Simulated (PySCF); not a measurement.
Computed with B3LYP-D3(BJ)/def2-TZVP // PBE0-D3(BJ)/def2-SVP run with PySCF 2.14.0. Isolated molecules, 0 K electronic values unless said otherwise. B3LYP has the VWN-RPA correlation part, as in Gaussian. 

Reference species: [Ga(CH3)3(NH3)] (neutral, multiplicity 1).

```yaml
HOMO–LUMO gap: 6.12 eV
dipole_moment: 4.50 D
```

Changed species: [Ga(CH3)3(NCH)] (adduct with NCH; the reference has adduct with NH3).

What does the change do to the HOMO–LUMO gap and dipole moment?

the HOMO–LUMO gap drops by 0.80 eV, to 5.32 eV; the dipole moment increases by 0.91 D, to 5.41 D.
